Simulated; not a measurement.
AlCl2(NCS) (AlCSNCl₂). Total charge 0; singlet. Geometry PBE-D4/def2-SVP, basis def2-TZVP.

| run | HOMO (eV) | LUMO (eV) |
| --- | --- | --- |
| A | -9.81 | -0.04 |
| B | -7.79 | -1.85 |
| C | -6.93 | -2.38 |
| D | -6.46 | -2.46 |
| E | -6.65 | -2.60 |
| F | -6.84 | -2.88 |

Question: The runs used BLYP, LDA (SPW92), PBE, PBE0, r2SCAN, ωB97M-V. Estimate which is which.

Answer: A ωB97M-V (range-separated); B PBE0 (25 % exact exchange); C r2SCAN (0 % exact exchange); D BLYP (0 % exact exchange); E PBE (0 % exact exchange); F LDA (SPW92) (0 % exact exchange). Exact exchange lowers occupied and raises empty levels; among semilocal functionals meta-GGAs tend to open the gap a little, and such runs are hard to tell apart. The gap grows from 3.97 eV (LDA (SPW92)) to 9.77 eV (ωB97M-V).

Time and hardware: 6 timed runs behind this (inputs of 6 atoms) needed 1.5 to 11 s of wall time each (median 3.5 s), on 2 threads of AMD EPYC 7R13. The hosts were shared with other jobs. The program was a development build.
